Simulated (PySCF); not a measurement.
Isomers of H6O2Si3. All species are isolated molecules in the gas phase. One relaxed conformer stands for each flexible species; it need not be the lowest. Strings in code marks are SMILES.

Excitations are Tamm–Dancoff values on a coarser integration grid. The basis has no diffuse functions, so Rydberg states are missing or too high.

A: `O=[Si](O)[SiH2][SiH3]` (Si–Si–O–H torsion -178°, O–Si–Si–Si torsion -108°)
B: `O=[SiH][Si@@H](O)[SiH3]` (O–Si–Si–Si torsion 119°, Si–Si–O–H torsion -2°)
C: `O[SiH]1[SiH2]O[SiH2]1` (H–O–Si–Si torsion 44°)
D: `O[Si@@]1([SiH3])O[SiH2]1` (H–O–Si–Si torsion 178°)
E: `O[Si@@H]1O[SiH2][SiH2]1` (H–O–Si–Si torsion 179°)
F: `O=[SiH]O[SiH2][SiH3]` (O–Si–O–Si torsion 0°, Si–O–Si–Si torsion 0°)

Problem. Order them by brightest of the four lowest singlets (TDA) (lowest first) at the level ωB97X-D3(BJ)/def2-TZVP // B3LYP-D3(BJ)/def2-TZVP (PySCF).

Solution. D (5.39 eV), C (5.50 eV), B (5.98 eV), E (6.15 eV), A (6.47 eV), F (6.66 eV)
